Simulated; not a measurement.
Results of a calculation; reference values are marked as such.
Polarisability of the astatine ion At5+, [Hg], at imaginary frequency. Level of theory: scalar-relativistic Kohn-Sham, LB94 model potential, spin-unpolarised, spherical densities, finite nucleus; Fermi nuclear charge, rms radius 5.5391 fm (a radial shooting solver on a logarithmic mesh with Libxc functionals). Response by self-consistent Sternheimer equations with the Hartree and adiabatic LDA kernel, the relativistic mass of each level held fixed and spin-orbit coupling left out.

w (hartree),alpha1(iw) (bohr^3),alpha2(iw) (bohr^5)
0.00266,5.390,9.996
0.0143,5.389,9.995
0.0360,5.382,9.990
0.0697,5.359,9.975
0.118,5.301,9.935
0.186,5.176,9.847
0.280,4.937,9.665
0.413,4.529,9.309
0.605,3.927,8.649
0.892,3.180,7.529
1.35,2.388,5.886
2.12,1.621,3.949
3.59,0.9121,2.164
6.94,0.3708,0.8549
17.5,0.09296,0.1761

Static values: alpha1 = 5.390 bohr^3 (0.7988 angstrom^3; uncoupled 9.921), alpha2 = 9.996 bohr^5, alpha3 = 46.17 bohr^7. C6 = 26.82, C8 = 291.4, triple-dipole C9 = 96.63 atomic units. One-pole (London) frequency 4 C6 / (3 alpha1^2) = 1.231 hartree, against 2.875 for minus the highest occupied eigenvalue.

The run behind this took 1.5 s of wall time on one thread (processor not recorded).
